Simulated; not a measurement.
Pt(nbd)Cl2 (C₇H₈Cl₂Pt). The state is a singlet with charge 0. Geometry PBE-D4/def2-SVP.

Cartesian coordinates in Å:
```
Pt 1.349 -0.238 1.118
C 0.903 0.721 -0.765
C 0.781 -0.683 -0.918
C -0.701 -1.019 -0.623
C -1.409 0.249 -1.167
C -0.507 1.232 -0.378
C -0.617 0.654 1.055
C -0.738 -0.750 0.902
H 1.732 1.351 -1.118
H 1.498 -1.355 -1.412
H -1.055 -2.010 -0.955
H -1.313 0.360 -2.267
H -2.477 0.309 -0.872
H -0.682 2.316 -0.484
H -0.837 1.238 1.959
H -1.071 -1.467 1.665
Cl 1.498 -0.501 3.417
Cl 3.646 -0.407 0.844
```

In the def2 sets Pt takes a core potential; there is no spin–orbit coupling.

Question: Estimate the orbital energies around the gap (eV) with PBE-D4/def2-SVP, PBE-D4/def2-TZVP, r2SCAN-D4/def2-TZVP, PBE0-D4/def2-SVP, PBE0-D4/def2-TZVP.

Answer: 
```tsv
orbital	PBE-D4/def2-SVP	PBE-D4/def2-TZVP	r2SCAN-D4/def2-TZVP	PBE0-D4/def2-SVP	PBE0-D4/def2-TZVP
HOMO−5	-7.44	-7.53	-7.77	-8.60	-8.66
HOMO−4	-6.82	-6.87	-7.15	-8.22	-8.24
HOMO−3	-6.51	-6.64	-6.90	-7.73	-7.83
HOMO−2	-6.01	-6.18	-6.45	-7.29	-7.43
HOMO−1	-5.95	-6.11	-6.37	-7.18	-7.30
HOMO	-5.70	-5.82	-6.07	-7.03	-7.12
LUMO	-2.72	-2.84	-2.76	-2.01	-2.09
LUMO+1	-2.65	-2.74	-2.65	-1.77	-1.82
LUMO+2	-1.45	-1.55	-1.38	-0.52	-0.60
LUMO+3	0.21	-0.25	0.42	1.00	0.48
LUMO+4	0.65	0.34	0.71	1.62	1.24
LUMO+5	1.21	0.71	1.55	1.95	1.41
```

Wall-clock times with 18 atoms in the input: PBE-D4/def2-SVP single point, 3.2 s; PBE0-D4/def2-SVP single point, 4.6 s; PBE-D4/def2-TZVP single point, 7.5 s; r2SCAN-D4/def2-TZVP single point, 11 s; PBE0-D4/def2-TZVP single point, 20 s. They ran on 4 threads of Intel Xeon 6975P-C. This isn't a like-for-like benchmark. The hosts were shared, so the times are rough. The program was a development build.
